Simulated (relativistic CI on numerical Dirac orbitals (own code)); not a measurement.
# U⁶⁹⁺: sensitivity of the levels to the model

Base calculation: Dirac-Coulomb-Breit CI, separate exchange-only KLI orbitals for each configuration, a model potential for QED, unscaled Slater integrals.

CI space (outside the closed core [Ne]): 3s2 3p6 3d5, 3s2 3p5 3d6, 3s2 3p4 3d7, 3s 3p6 3d6, 3p6 3d7, 3s 3p5 3d7, 3s2 3p6 3d4 4s, 3s2 3p6 3d4 4p, 3s2 3p4 3d6 4s, 3s2 3p5 3d5 4s, 3s2 3p6 3d4 4f, 3s2 3p6 3d3 4s2, 3s 3p6 3d5 4s. Levels of other configurations are missing.

The lowest level and the first level of each name with at least 55 % of one term (blank where a level has no safe partner in the second run):

```json
{"Level": "3s2 3p6 3d5 2D_5/2", "Base (eV)": "0.000", "Shift (eV)": "0.000"}
{"Level": "3s2 3p6 3d5 2D_3/2", "Base (eV)": "244.342", "Shift (eV)": "+0.002"}
{"Level": "3s2 3p6 3d5 4G_9/2", "Base (eV)": "392.016", "Shift (eV)": "+0.101"}
{"Level": "3s2 3p6 3d5 2I_13/2", "Base (eV)": "394.672", "Shift (eV)": "+0.104"}
{"Level": "3s2 3p6 3d5 4D_1/2", "Base (eV)": "400.791", "Shift (eV)": "+0.087"}
{"Level": "3s2 3p6 3d5 2G_7/2", "Base (eV)": "412.290", "Shift (eV)": "+0.081"}
{"Level": "3s2 3p6 3d5 4F_5/2", "Base (eV)": "416.327", "Shift (eV)": "+0.072"}
{"Level": "3s2 3p6 3d5 2P_3/2", "Base (eV)": "457.973", "Shift (eV)": "+0.030"}
{"Level": "3s2 3p5 3d6 4H°_13/2", "Base (eV)": "804.082", "Shift (eV)": "-0.183"}
{"Level": "3s2 3p5 3d6 4I°_15/2", "Base (eV)": "814.093", "Shift (eV)": "-0.183"}
```

At this charge energies of transitions that change n are usually good to better than 1 %, and those within a shell (Δn = 0) to a few per cent.

(1) One thing was changed in a second run, which moved the levels as shown. Which?
A. QED terms removed
B. one mean potential for all configurations
C. Breit term removed
D. P86 correlation estimate
E. configuration mixing switched off

## Answers

(1) B. One mean potential for all configurations. One potential for all configurations removes the relaxation of the orbitals, which moves whole configurations and changes the integrals a little.

LS names give the leading component of a level, which can be under half, so a name can repeat, a term be missing and a line seem to break the LS rules.

Time and hardware: of two timed runs behind this, the shorter needed 2 s of wall time and the longer 2.2 s, on one thread (processor not recorded).
